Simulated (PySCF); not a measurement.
Ga2(mu-F)2(H)4 (F2Ga2H4), SMILES [GaH2][F].[F][GaH2] (of the two monomers; the molecule is their bridged dimer), neutral, multiplicity 1. Geometry optimised at B3LYP-D3(BJ)/def2-SVP. The isomer is the one that the SMILES or the coordinates give; other isomers of the formula were not compared.

The numbers are results of B3LYP-D3(BJ)/def2-SVP (PySCF), not measurements.

Harmonic wavenumbers (cm⁻¹): 87, 222, 326, 401, 406, 434, 456, 480, 482, 541, 677, 696, 718, 736, 2009, 2014, 2026, 2029. Rotational constants (GHz): 7.555, 1.469, 1.282; symmetry number 4.

Question: Work out the zero-point energy and the ideal-gas rigid-rotor harmonic-oscillator thermochemistry at 298.15 K and 1 atm.

Answer: ZPE = ½ Σ hcν = ½ × 14740 cm⁻¹ = 21.07 kcal/mol. H − E(el) = 25.91 kcal/mol. Entropy in cal/(mol K): translation 41.49, rotation 24.76, vibration 13.65, total 79.91. G − E(el) = 2.09 kcal/mol. Cp = 26.06 cal/(mol K). Modes under 150 cm⁻¹ make the vibrational entropy uncertain.
